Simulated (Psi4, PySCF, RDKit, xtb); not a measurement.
Torsional profile of C10H16S, SMILES CC(C)(C)CCc1cccs1. Scanned: dihedral C5–C6–C7–S11; all other coordinates were relaxed at GFN2-xTB. Points at φ and −φ are mirror images.

Atom numbering (GFN2-xTB optimised geometry, Å):
```
27

C     -2.0914     1.3202    -0.8938
C     -1.7823     0.1306     0.0177
C     -2.5946     0.2741     1.3096
C     -2.1889    -1.1694    -0.6796
C     -0.2934     0.1065     0.4046
C      0.6934    -0.0357    -0.7617
C      2.0954    -0.0299    -0.2589
C      2.9594    -1.0718    -0.1375
C      4.2077    -0.7036     0.4175
C      4.2749     0.6161     0.7153
S      2.8151     1.4387     0.3237
H     -3.1644     1.3991    -1.0546
H     -1.7442     2.2478    -0.4440
H     -1.6159     1.2065    -1.8646
H     -2.3333     1.1949     1.8263
H     -3.6598     0.2959     1.0906
H     -2.4011    -0.5608     1.9796
H     -1.9207    -2.0307    -0.0715
H     -1.7044    -1.2642    -1.6480
H     -3.2646    -1.1871    -0.8404
H     -0.1255    -0.7225     1.0971
H     -0.0577     1.0314     0.9371
H      0.5561     0.7912    -1.4606
H      0.5197    -0.9739    -1.2906
H      2.7176    -2.0758    -0.4391
H      5.0143    -1.3953     0.5842
H      5.0886     1.1679     1.1420
```

Levels of theory: GFN1-xTB // GFN2-xTB (xtb); PBE/def2-SVP // GFN2-xTB (Psi4); RKS-B3LYP/3-21G = PySCF with restricted B3LYP/3-21G, density fitting // GFN2-xTB; UFF // GFN2-xTB (RDKit); RHF/LANL2DZ = PySCF with restricted Hartree-Fock/LANL2DZ, with its core potentials past Ne // GFN2-xTB; PBE-D3(BJ)/def2-SVP // GFN2-xTB (Psi4).

Energies in eV, each method relative to its own lowest point.

| φ / ° | GFN1-xTB | PBE/def2-SVP | RKS-B3LYP/3-21G | UFF | RHF/LANL2DZ | PBE-D3(BJ)/def2-SVP |
|---|---|---|---|---|---|---|
| -160 | 0.045 | 0.023 | 0.039 | 0.119 | 0.016 | 0.027 |
| -140 | 0.037 | 0.030 | 0.047 | 0.074 | 0.034 | 0.034 |
| -120 | 0.023 | 0.023 | 0.038 | 0.024 | 0.033 | 0.027 |
| -100 | 0.009 | 0.011 | 0.019 | 0.000 | 0.016 | 0.013 |
| -80 | 0.000 | 0.001 | 0.000 | 0.010 | 0.000 | 0.002 |
| -60 | 0.002 | 0.000 | 0.000 | 0.046 | 0.006 | 0.000 |
| -40 | 0.014 | 0.011 | 0.023 | 0.089 | 0.038 | 0.011 |
| -20 | 0.026 | 0.031 | 0.057 | 0.120 | 0.081 | 0.030 |
| 0 | 0.030 | 0.040 | 0.074 | 0.129 | 0.102 | 0.039 |
| 20 | 0.026 | 0.031 | 0.057 | 0.120 | 0.081 | 0.030 |
| 40 | 0.014 | 0.011 | 0.023 | 0.089 | 0.038 | 0.011 |
| 60 | 0.002 | 0.000 | 0.000 | 0.046 | 0.006 | 0.000 |
| 80 | 0.000 | 0.001 | 0.000 | 0.010 | 0.000 | 0.002 |
| 100 | 0.009 | 0.011 | 0.019 | 0.000 | 0.016 | 0.013 |
| 120 | 0.023 | 0.023 | 0.038 | 0.024 | 0.033 | 0.027 |
| 140 | 0.037 | 0.030 | 0.047 | 0.074 | 0.034 | 0.034 |
| 160 | 0.045 | 0.023 | 0.039 | 0.119 | 0.016 | 0.027 |
| 180 | 0.048 | 0.017 | 0.031 | 0.137 | 0.004 | 0.021 |

Root-mean-square difference from the PBE-D3(BJ)/def2-SVP profile, itself a level with limits, after the best constant shift (eV): GFN1-xTB 0.009, PBE/def2-SVP 0.002, RKS-B3LYP/3-21G 0.010, UFF 0.042, RHF/LANL2DZ 0.022.
